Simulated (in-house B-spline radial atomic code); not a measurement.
**Binding energies in the berkelium ion Bk⁸⁸⁺**

NIST's tabulated ground configuration is [He] 2s2 2p5; each binding energy is the energy of the ion with one electron taken from that subshell, relaxed, less that of the parent. All numbers are computed (Dirac-Hartree-Fock, average of configuration; Fermi nucleus of rms radius 5.81532 fm) with an all-electron radial atomic-structure program (B-spline basis), not measured. Energies include first-order Breit, QED and recoil terms.

```csv
subshell,X-ray name,binding energy (eV),-ε (eV),relaxation (eV)
1s,K,141876,142744.9,26.2
2s,L1,34673.7,34798.0,2.9
2p,"L2,3",30574.6,30656.2,3.4
```

Relaxation = -ε minus the binding energy without Breit, QED and recoil terms.

Problem. What does it cost to remove two 1s electrons?

Solution. 286170 eV, which is 2423 eV more than the two single binding energies together.

Problem. What does it cost to remove two 2p electrons?

Solution. 61650 eV, which is 500.5 eV more than the two single binding energies together.

Timing: 7 timed runs behind this took 0.19 to 0.42 s of wall time each (median 0.21 s), on one thread (processor not recorded).
